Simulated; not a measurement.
Values are calculated unless marked as measured or tabulated.
U52+, configuration [Kr] 4d4 (the NIST ground configuration). Level of theory: Dirac Kohn-Sham, relativistic LDA (MacDonald-Vosko exchange, VWN5 correlation), spin-unpolarised, spherical densities, finite nucleus; open shells fill j = l - 1/2 first; Fermi nuclear charge, rms radius 5.8571 fm (a radial shooting solver on a logarithmic mesh with Libxc functionals).

Radial electron density D(r) = 4 pi r^2 rho(r):

```
   r/bohr * D(r) (the largest magnitude, 176, reaches the edge; | marks zero)
 0.000547 |  *
0.0006953 |   *
0.0008839 |     *
 0.001115 |       *
 0.001417 |          *
 0.001802 |              *
  0.00229 |                  *
 0.002911 |                       *
 0.003672 |                             *
 0.004668 |                                   *
 0.005934 |                                        *
 0.007543 |                                           *
 0.009589 |                                           *
  0.01219 |                                         *
  0.01537 |                                       *
  0.01954 |                                      *
  0.02484 |                                          *
  0.03158 |                                                 *
  0.04015 |                                                      *
  0.05063 |                                                   *
  0.06437 |                                            *
  0.08183 |                                          *
    0.104 |                                                *
   0.1322 |                                               *
   0.1668 |                                *
    0.212 |                    *
   0.2695 |                  *
   0.3426 |              *
   0.4356 |     *
   0.5493 |*
   0.6983 *
   0.8877 *
```

D(r) has 4 maxima, at r = 0.00892, 0.0418, 0.115, 0.267 bohr, and minima at 0.0180, 0.0755, 0.243 bohr, inside which lie 2.06, 10.94, 29.81 electrons.

The calculation behind this took 0.1 s (wall time) on one thread (processor not recorded).
